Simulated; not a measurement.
**C2H5FNSi (SMILES C=C[Si](N)F): name the method**

C2H5FNSi: 10 atoms, total charge 0, spin state doublet. As SMILES, `C=C[Si](N)F`. Geometry: relaxed at PBE0-D4/def2-TZVP. This is one conformer, not always the lowest.

```xyz
10

C    -0.7383    1.1812   -0.9419
C    -0.6742   -0.1504   -0.9170
Si    0.6660   -1.0766   -0.0462
N     1.1603   -0.1870    1.3167
F     0.0867   -2.5443    0.2863
H    -1.5125    1.7116   -1.4891
H    -0.0139    1.7954   -0.4146
H    -1.4083   -0.7215   -1.4822
H     2.0166   -0.3825    1.8061
H     0.5009    0.3229    1.8849
```

A calculation with the program gave:

```
total energy : -522.1841 Eh
⟨S²⟩         : 0.865
```

Problem. Which of these levels gave the numbers?
A. CCSD(T)/6-31G* (spherical functions)
B. B3LYP/6-31G* (Cartesian functions)
C. PBE0/6-31G* (spherical functions)
D. wB97M-V/6-31G* (spherical functions)

Solution. A. The others give -523.3213 Eh (B3LYP/6-31G* (Cartesian functions)), -522.9204 Eh (PBE0/6-31G* (spherical functions)), -523.1912 Eh (wB97M-V/6-31G* (spherical functions)).

Cost: 4 timed runs behind this (inputs of 10 atoms) took 13 s to 2 min of wall time each, on one thread of Arm Neoverse V2. The hosts were shared, so the times are rough. The program was a development build.
